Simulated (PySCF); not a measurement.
A PySCF script (with the pyscf-properties extension) for the NMR shieldings of `InChI=1S/C4H11GeNS/c1-4(6-5)2-3-7/h7H,2-3H2,1,5H3/b6-4+`, on a GFN2-xTB geometry:

```python
import basis_set_exchange as bse
import numpy as np
from pyscf import gto, dft
from pyscf.prop import nmr

atoms = """
C     0.692215   -0.212889    1.896031
C     0.216260   -0.056611    0.479134
C    -1.286912   -0.009652    0.334144
C    -1.734257   -0.038330   -1.116432
S    -3.552757   -0.070647   -1.267331
N     0.941367    0.029594   -0.541683
Ge    2.699234    0.019717   -0.920551
H     0.436429   -1.208834    2.255224
H     1.771113   -0.084676    1.948704
H     0.205584    0.513657    2.543763
H    -1.721849   -0.854496    0.874608
H    -1.646496    0.903963    0.818461
H    -1.388061   -0.947210   -1.605785
H    -1.352522    0.819994   -1.666059
H    -3.764714    1.136006   -0.744841
H     2.861458   -1.150690   -1.827946
H     3.704017   -0.071811    0.201256
H     2.911134    1.289230   -1.672354
"""
names = dict.fromkeys(["C", "S", "N", "Ge", "H"], "pcSseg-1")
basis = {el: gto.basis.parse(bse.get_basis(n, elements=[el], fmt="nwchem")) for el, n in names.items()}
mol = gto.M(atom=atoms, basis=basis, charge=0, verbose=0)
mf = dft.RKS(mol, xc="PBE0")
mf.grids.level = 2
mf.grids.alignment = dft.numint.BLKSIZE   # the property module wants whole blocks of grid points
mf.conv_tol = 1e-9
mf.kernel()

calc = nmr.RKS(mf)   # GIAO
C = mf.mo_coeff
Co = C[:, mf.mo_occ > 0]
resp = mf.gen_response(singlet=True, hermi=2)
def vind(x):   # induced exchange potential for any number of trial vectors
    d = np.einsum("pi,xij,qj->xpq", C, 2 * x.reshape(-1, C.shape[1], Co.shape[1]), Co, optimize=True)
    return np.einsum("xpq,pi,qj->xij", resp(d - d.transpose(0, 2, 1)), C, Co, optimize=True).ravel()
mo1, _ = nmr.rhf.solve_mo1(calc, with_cphf=vind)
sigma = calc.kernel(mo1)
for i, s in enumerate(sigma):   # ppm
    w = np.linalg.eigvalsh((s + s.T) / 2)
    print("%2d %-2s iso %8.1f  s11 %8.1f  s22 %8.1f  s33 %8.1f" % (i, mol.atom_pure_symbol(i), w.mean(), *w))
```

Q: What are the results?

A: 
```
 0 C  iso    158.4  s11    141.3  s22    143.9  s33    190.1
 1 C  iso      0.7  s11    -93.5  s22    -26.9  s33    122.6
 2 C  iso    133.1  s11    108.1  s22    114.0  s33    177.3
 3 C  iso    158.8  s11    141.7  s22    161.1  s33    173.5
 4 S  iso    606.0  s11    480.4  s22    515.3  s33    822.1
 5 N  iso    -87.6  s11   -425.5  s22   -101.7  s33    264.4
 6 Ge iso   1514.8  s11   1421.1  s22   1466.6  s33   1656.8
 7 H  iso     29.7  s11     26.6  s22     28.5  s33     34.2
 8 H  iso     29.7  s11     24.4  s22     30.8  s33     33.8
 9 H  iso     29.6  s11     25.9  s22     29.3  s33     33.7
10 H  iso     29.1  s11     25.1  s22     29.6  s33     32.4
11 H  iso     29.5  s11     25.7  s22     30.3  s33     32.5
12 H  iso     29.6  s11     23.5  s22     29.9  s33     35.3
13 H  iso     28.6  s11     21.3  s22     29.7  s33     34.9
14 H  iso     30.6  s11     23.3  s22     28.8  s33     39.6
15 H  iso     27.1  s11     20.6  s22     22.9  s33     38.0
16 H  iso     26.6  s11     19.7  s22     22.6  s33     37.6
17 H  iso     27.1  s11     20.6  s22     22.8  s33     38.0
```

These numbers come from an equivalent density-fitted implementation of the same equations, which agrees with the script to about 0.01 ppm for H and up to a few tenths of a ppm for heavy atoms, so last digits may differ.

Relativistic effects, spin–orbit coupling among them, are left out; they matter for Ge and for the light atoms bonded to it.

Size and cost of the density-fitted run: 205 basis functions, 27 s wall time on 1 thread of an Intel Xeon 6975P-C, shared host; peak memory 0.85 GiB.
